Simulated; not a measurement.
System: GeTe, charge 0, singlet. GeTe (tellanylidenegermanium, SMILES [Ge]=[Te]).
B3LYP-D3(BJ)/def2-TZVP minimum from the program:
```xyz
2

Ge     0.0000     0.0000    -1.4601
Te     0.0000     0.0000     0.8985
```
Charge 0, spin multiplicity 1.

Total energies in def2-TZVPP, 10 correlated electrons, 23 frozen orbitals. Radicals and triplets start from unrestricted determinants; spin-orbit coupling is neglected. Cores are frozen in correlated methods (noble-gas shells, and filled d and f shells in the p block). Past Kr the def2 sets carry scalar-relativistic core potentials. Spin-orbit terms, left out, reach several kcal/mol for Br and I, and more for heavier atoms. The T1 diagnostic of GeTe ([Ge]=[Te], singlet) is 0.031 at CCSD and 0.032 at CCSDT in def2-TZVPP. The restricted determinant of GeTe ([Ge]=[Te], singlet) is unstable towards broken spin symmetry in at least one set run.

```tsv
method	program	energy (Eh)	minus CCSDT(Q) (mEh)
HF	unnamed code	-2342.40408	250.49
MP2	unnamed code	-2342.61821	36.36
CCSD	unnamed code	-2342.63611	18.46
CCSD(T)	unnamed code	-2342.65208	2.49
CCSDT(Q)	unnamed code	-2342.65457	0.00
```

Rough core times of the program's runs on a shared machine: CCSD(T) under 20 s, CCSDT(Q) 3 min.
